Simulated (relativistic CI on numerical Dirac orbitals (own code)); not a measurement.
## Energy levels of Pa²⁹⁺

Method of calculation: Dirac-Coulomb-Breit CI, KLI orbitals optimised for each configuration, model QED (radiative potential, 1s self-energy scaled to tabulated hydrogen-like ionisation energies), unscaled Slater integrals (own radial code, finite nucleus).

CI space (outside the closed core [Kr] 4d10): 4f¹⁴5s², 4f¹⁴5s5p, 4f¹⁴5s5d, 4f¹⁴5s5f, 4f¹³5s²5p, 4f¹⁴5p5d, 4f¹⁴5s5g, 4f¹³5s²5d, 4f¹⁴5p², 4f¹³5p³, 4f¹³5p²5d, 4f¹⁴5d², 4f¹³5p5d², 4f¹³5d³, 4f¹⁴5f², 4f¹³5p5f², 4f¹³5d5f². Double excitations out of closed p, d and f shells are left out; levels of such configurations are missing from the list, as are those of other unlisted configurations, and high levels can miss mixing partners.

| No. | Configuration | Term | J | E (cm⁻¹) | % | Landé g | Lifetime (s) | jj configuration (%) |
| --- | --- | --- | --- | --- | --- | --- | --- | --- |
| 1 | 4f¹⁴5s² | ¹S | 0 | 0 | 99 |  |  | closed (99) |
| 2 | 4f¹⁴5s5p | ³P° | 0 | 467555 | 100 |  |  | 5s 5p1/2 (100) |
| 3 | 4f¹⁴5s5p | ³P° | 1 | 506321 | 76 | 1.375 | 6.91e-11 | 5s 5p1/2 (99) |
| 4 | 4f¹⁴5s5p | ³P° | 2 | 1008406 | 100 | 1.498 | 6.85e-07 | 5s 5p3/2 (100) |
| 5 | 4f¹⁴5p² | ³P | 0 | 1070241 | 70 |  | 1.02e-11 | 5p1/2^2 (99) |
| 6 | 4f¹⁴5s5p | ¹P° | 1 | 1095318 | 76 | 1.120 | 1.95e-12 | 5s 5p3/2 (99) |
| 7 | 4f¹³5s²5p | ³D | 3 | 1538285 | 58 | 1.208 | 6.62e-08 | 4f7/2^7 5p1/2 (100) |
| 8 | 4f¹³5s²5p | ³G | 4 | 1542444 | 43 | 1.075 | 1.86e-01 | 4f7/2^7 5p1/2 (100) |
| 9 | 4f¹⁴5p² | ³P | 1 | 1573778 | 100 | 1.499 | 2.45e-12 | 5p1/2 5p3/2 (100) |
| 10 | 4f¹⁴5p² | ¹D | 2 | 1581680 | 63 | 1.162 | 4.17e-12 | 5p1/2 5p3/2 (96) |
| 11 | 4f¹³5s²5p | ³G | 3 | 1622682 | 75 | 0.815 | 1.51e-06 | 4f5/2^5 4f7/2^8 5p1/2 (100) |
| 12 | 4f¹³5s²5p | ³F | 2 | 1632876 | 42 | 0.896 | 5.11e-10 | 4f5/2^5 4f7/2^8 5p1/2 (99) |
| 13 | 4f¹⁴5s5d | ³D | 1 | 1873625 | 100 | 0.497 | 1.22e-12 | 5s 5d3/2 (100) |
| 14 | 4f¹⁴5s5d | ³D | 2 | 1890566 | 80 | 1.141 | 1.16e-12 | 5s 5d3/2 (92) |
| 15 | 4f¹⁴5s5d | ³D | 3 | 1973461 | 100 | 1.331 | 2.88e-12 | 5s 5d5/2 (100) |
| 16 | 4f¹⁴5s5d | ¹D | 2 | 2000945 | 63 | 1.108 | 3.26e-12 | 5s 5d5/2 (80) |
| 17 | 4f¹³5s²5p | ³G | 5 | 2076861 | 100 | 1.196 | 6.36e-07 | 4f7/2^7 5p3/2 (100) |
| 18 | 4f¹³5s²5p | ¹D | 2 | 2081768 | 51 | 1.069 | 2.81e-10 | 4f7/2^7 5p3/2 (97) |
| 19 | 4f¹³5s²5p | ¹F | 3 | 2091160 | 43 | 1.133 | 1.55e-09 | 4f7/2^7 5p3/2 (99) |
| 20 | 4f¹³5s²5p | ³F | 4 | 2101421 | 72 | 1.177 | 5.92e-07 | 4f7/2^7 5p3/2 (99) |
| 21 | 4f¹⁴5p² | ³P | 2 | 2146391 | 49 | 1.244 | 1.13e-12 | 5p3/2^2 (84) |
| 22 | 4f¹³5s²5p | ³D | 1 | 2151359 | 99 | 0.492 | 1.31e-09 | 4f5/2^5 4f7/2^8 5p3/2 (99) |
| 23 | 4f¹³5s²5p | ³G | 4 | 2166636 | 53 | 1.035 | 6.18e-07 | 4f5/2^5 4f7/2^8 5p3/2 (99) |
| 24 | 4f¹⁴5p² | ¹S | 0 | 2170076 | 70 |  | 1.50e-12 | 5p3/2^2 (99) |
| 25 | 4f¹³5s²5p | ³F | 2 | 2176203 | 56 | 0.854 | 7.03e-10 | 4f5/2^5 4f7/2^8 5p3/2 (98) |
| 26 | 4f¹³5s²5p | ³F | 3 | 2183908 | 49 | 0.992 | 5.87e-08 | 4f5/2^5 4f7/2^8 5p3/2 (99) |
| 27 | 4f¹⁴5p5d | ³F° | 2 | 2370301 | 76 | 0.755 | 1.56e-11 | 5p1/2 5d3/2 (100) |
| 28 | 4f¹⁴5p5d | ³D° | 1 | 2455401 | 54 | 0.820 | 9.04e-13 | 5p1/2 5d3/2 (99) |
| 29 | 4f¹⁴5p5d | ³F° | 3 | 2514982 | 56 | 1.111 | 4.01e-12 | 5p1/2 5d5/2 (97) |
| 30 | 4f¹⁴5p5d | ³P° | 2 | 2516006 | 47 | 1.279 | 2.67e-12 | 5p1/2 5d5/2 (100) |

Energies count from the lowest computed level; ° marks odd parity; lifetimes are radiative, by E1, M1, E2, M2, E3 decay to levels of this space only; some are left blank where a channel outside the calculation adds to the decay or the decay crosses a small, uncertain gap. Filled j subshells are mostly left out of the jj labels.

The mean weight of the leading LS term, summed over parents, in these 30 levels is 71 %, and that of the leading jj configuration (from the same eigenvectors) 98 %, so jj coupling describes them better and the LS labels are nominal.

At this charge energies of transitions that change n are usually good to better than 1 %, and those within a shell (Δn = 0) to a few per cent.

LS names give the leading component of a level, which can be under half, so a name can repeat, a term be missing and a line seem to break the LS rules.

The run behind this needed 2 s of wall time on one thread of Intel Xeon 6975P-C (Granite Rapids). The host was shared with other jobs.
